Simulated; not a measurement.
Species: No35+. Configuration: [Xe] 4f11 6s2 (not the ground configuration). Method: Dirac Kohn-Sham, BLYP, spin-unpolarised, spherical densities, point nucleus; open shells fill j = l - 1/2 first; computed with a radial shooting solver on a logarithmic mesh with Libxc functionals.

Unscreened Slater integrals over Kohn-Sham orbitals (cm^-1). Large and small components are both included. Empty in this configuration: 5d3/2.

F0(6s1/2,6s1/2): 234970
F0(6s1/2,5p3/2): 269530
G1(6s1/2,5p3/2): 33112
F0(6s1/2,5p1/2): 276450
G1(6s1/2,5p1/2): 27546
F0(6s1/2,5s1/2): 277230
G0(6s1/2,5s1/2): 20246
F0(6s1/2,5d3/2): 267910
G2(6s1/2,5d3/2): 40208
F0(5p3/2,5p3/2): 347720
F2(5p3/2,5p3/2): 185650
F0(5p3/2,5p1/2): 364460
G2(5p3/2,5p1/2): 177200
F0(5p3/2,5s1/2): 366460
G1(5p3/2,5s1/2): 228170
F0(5p3/2,5d3/2): 343460
F2(5p3/2,5d3/2): 181420
G1(5p3/2,5d3/2): 229830
G3(5p3/2,5d3/2): 147460
F0(5p1/2,5p1/2): 385780
F0(5p1/2,5s1/2): 388240
G1(5p1/2,5s1/2): 266180
F0(5p1/2,5d3/2): 359530
G1(5p1/2,5d3/2): 223900
F0(5s1/2,5s1/2): 390820
F0(5s1/2,5d3/2): 361420
G2(5s1/2,5d3/2): 172910
F0(5d3/2,5d3/2): 339600
F2(5d3/2,5d3/2): 178230

Run time: the calculation behind this took 0.22 s (wall time) on one thread (processor not recorded).
